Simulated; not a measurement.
The numbers below are computed, except where a source is named.
Species: neutral darmstadtium. Configuration: [Rn] 5f14 6d9 7s1 (a chosen configuration; the ground configuration is not known).

Code: a radial shooting solver on a logarithmic mesh with Libxc functionals. Model: Dirac Kohn-Sham, LDA (Slater exchange, Perdew-Wang correlation), spin-unpolarised, spherical densities, point nucleus; open shells fill j = l - 1/2 first.

Energy parts (Ry):
total: -90344.7656
kinetic: 129022.6570
electron-nucleus: -250451.8673
Hartree: 32399.8292
exchange-correlation: -1315.3845

Orbitals (lengths in bohr, moments of r in powers of bohr; <r^-3> diverges for s and p1/2; r(90%) holds 90 % of the orbital's charge):
orbital  occ.  eigenvalue (Ry)  <r^-3>   <1/r>      <r^2>  r(90%)
1s1/2       2        -13476.24       -   182.6  0.0001483  0.0192
2s1/2       2        -2713.961       -   48.45   0.002118  0.0670
2p1/2       2        -2627.434       -   48.08   0.001385  0.0568
2p3/2       4        -1905.503   69020   28.13   0.002538  0.0743
3s1/2       2        -722.3052       -   16.94    0.01400   0.164
3p1/2       2        -683.9411       -   16.75    0.01232   0.156
3p3/2       4        -510.0398   18580   11.43    0.01832   0.188
3d3/2       4        -455.5934    3365   11.33    0.01343   0.167
3d5/2       6        -425.3487    2275   10.53    0.01495   0.175
4s1/2       2        -203.5326       -   7.184    0.06315   0.339
4p1/2       2        -185.6074       -   7.038    0.06169   0.338
4p3/2       4        -136.4254    5394   5.225    0.08614   0.397
4d3/2       4        -110.1285   952.7   5.059    0.08202   0.394
4d5/2       6        -102.0793   621.2   4.770    0.08901   0.410
4f5/2       6        -67.49318   168.0   4.555    0.07677   0.393
4f7/2       8        -65.14329   152.7   4.448    0.07985   0.400
5s1/2       2        -51.43437       -   3.305     0.2460   0.660
5p1/2       2        -43.65851       -   3.178     0.2574   0.679
5p3/2       4        -29.73741    1517   2.473     0.3575   0.800
5d3/2       4        -18.88016   239.9   2.267     0.4079   0.866
5d5/2       6        -16.90323   152.8   2.146     0.4443   0.903
5f5/2       6         -4.24477   29.26   1.751     0.6499    1.13
5f7/2       8         -3.85062   26.02   1.704     0.6838    1.16
6s1/2       2         -8.71756       -   1.440      1.058    1.37
6p1/2       2         -6.04960       -   1.316      1.236    1.50
6p3/2       4         -3.33664   272.8   1.010      1.897    1.87
6d3/2       4         -0.54645   23.10  0.7112      4.005    2.84
6d5/2       5         -0.36905   12.91  0.6442      4.964    3.20
7s1/2       1         -0.61594       -  0.4855      7.911    3.89
7p1/2       0         -0.18498       -  0.3564      15.02    5.52
7p3/2       0         -0.05260   10.27  0.2406      33.60    8.37

The highest occupied level is 6d5/2 at -5.021 eV. The density falls to 0.001 e/bohr^3 at r = 4.45 bohr. Summed over all electrons, <r^2> = 79.87 bohr^2, which gives a Langevin (diamagnetic) susceptibility term of -63.3 x 10^-6 cm^3/mol.

Cost: the calculation behind this needed 0.19 s of wall time on one thread (processor not recorded).
